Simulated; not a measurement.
Q: Valence configurations of the radium ion Ra+ (all share [Rn]). Method: scalar-relativistic Kohn-Sham, PBE, spin-polarised, spherical densities, point nucleus; open shells are filled with parallel spins first (spin-orbit coupling, left out, can overturn this in heavy ions); computed with a radial shooting solver on a logarithmic mesh with Libxc functionals. Order these by energy: 6d1; 5f0.5 7s0.5; 7p1; 7s0.5 7p0.5; 7s1.

A: From the lowest, in eV above it: 7s1 0.000; 7s0.5 7p0.5 1.553; 6d1 1.645; 5f0.5 7s0.5 2.758; 7p1 3.078. NIST lists [Rn] 7s1 as the ground configuration; this level of theory agrees among the configurations tried. The energies are those of spherical high-spin densities, not of single terms.

Run times: 5 timed runs behind this took 0.34 to 0.43 s of wall time each (median 0.37 s), on one thread (processor not recorded).
